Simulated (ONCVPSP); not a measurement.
Plane-wave convergence, ONCV potential for At (Z = 85)

```json
{
 "Element": "At",
 "Generator": "ONCVPSP 4.0.1",
 "Type": "optimised norm-conserving Vanderbilt (ONCV)",
 "Functional": "Wu-Cohen",
 "Relativity": "scalar-relativistic",
 "Frozen core": "[Xe] 4f14",
 "Valence charge": "17",
 "Reference configuration": "5d10 6s2 6p5",
 "Partial waves": "6s: rc 1.85 bohr, ncon 3, nbas 7, qcut 3.8 1/bohr, local; 6p: rc 1.85 bohr, ncon 4, nbas 8, qcut 4.7 1/bohr, 1 projector; 5d: rc 1.85 bohr, ncon 4, nbas 9, qcut 8.2 1/bohr, 1 projector",
 "Local potential": "the s channel",
 "Core correction": "Teter function, fcfact 5.5, rcfact 2.02"
}
```

For each optimised wave give the share of its norm inside rc, the residual kinetic energy above qcut (Ha) and the cutoffs (Ha) for errors of 10, 1, 0.1 and 0.01 mHa per electron.

```
wave  norm inside rc  residual KE  10 mHa  1 mHa  0.1 mHa  0.01 mHa
  6s           0.482      2.1e-03     5.7   11.0     38.5      74.0
  6p           0.204      3.4e-04     4.4    7.3     49.9      63.0
  5d           0.945      2.8e-06    21.4   25.7     29.1      31.9
```

The occupied waves need 26 Ha and 50 Ha for 1 and 0.1 mHa.

Time and hardware: the ONCVPSP run behind this took 4.3 s of wall time on one thread (processor not recorded).
